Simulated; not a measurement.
Question: Ionisation ladder of hassium, from Hs I to Hs XVII. Each ion is in the ground configuration listed by NIST, and IE = E(next ion) - E(this ion). All-electron calculation, scalar-relativistic Kohn-Sham, PBE, spin-unpolarised, spherical densities, point nucleus. Program: a radial shooting solver on a logarithmic mesh with Libxc functionals.

species      configuration  IE, Delta-SCF (eV)  -e(HOMO) (eV)  HOMO  <r> HOMO (bohr)
Hs I     [Rn] 5f14 6d6 7s2               9.483          5.122    6d             2.09
Hs II    [Rn] 5f14 6d5 7s2                   ?         14.088    6d             1.96
Hs III   [Rn] 5f14 6d5 7s1              28.416         23.000    6d             1.89
Hs IV    [Rn] 5f14 6d4 7s1              38.095         33.560    7s             2.37
Hs V         [Rn] 5f14 6d4              50.369         44.237    6d             1.76
Hs VI        [Rn] 5f14 6d3              63.115         56.664    6d             1.70
Hs VII       [Rn] 5f14 6d2              76.461         69.732    6d             1.64
Hs VIII      [Rn] 5f14 6d1              90.337         83.363    6d             1.60
Hs IX            [Rn] 5f14                   ?         147.97    5f            0.787
Hs X             [Rn] 5f13              184.79         168.09    6p             1.20
Hs XI            [Rn] 5f12              210.33         188.65    6p             1.18
Hs XII           [Rn] 5f11              236.64         209.78    6p             1.16
Hs XIII          [Rn] 5f10              263.69         231.45    6p             1.13
Hs XIV            [Rn] 5f9                   ?         253.65    6p             1.12
Hs XV             [Rn] 5f8              319.88         276.36    6p             1.10
Hs XVI            [Rn] 5f7              348.97         299.56    6p             1.08
Hs XVII           [Rn] 5f6                   ?         323.23    6p             1.06

Estimate the withheld Delta-SCF values.

Answer: Hs II: 19.806 eV (NIST 18.2); Hs IX: 160.07 eV (NIST 160); Hs XIV: 291.44 eV (NIST 285); Hs XVII: 378.70 eV (NIST 371).

Beside tabulated values, note that spin-unpolarised runs miss the spin-polarisation part of the exchange energy of open shells, and scalar-relativistic runs lack spin-orbit coupling.

Cost: 18 timed runs behind this needed 0.25 to 0.3 s of wall time each (median 0.27 s), on one thread (processor not recorded).
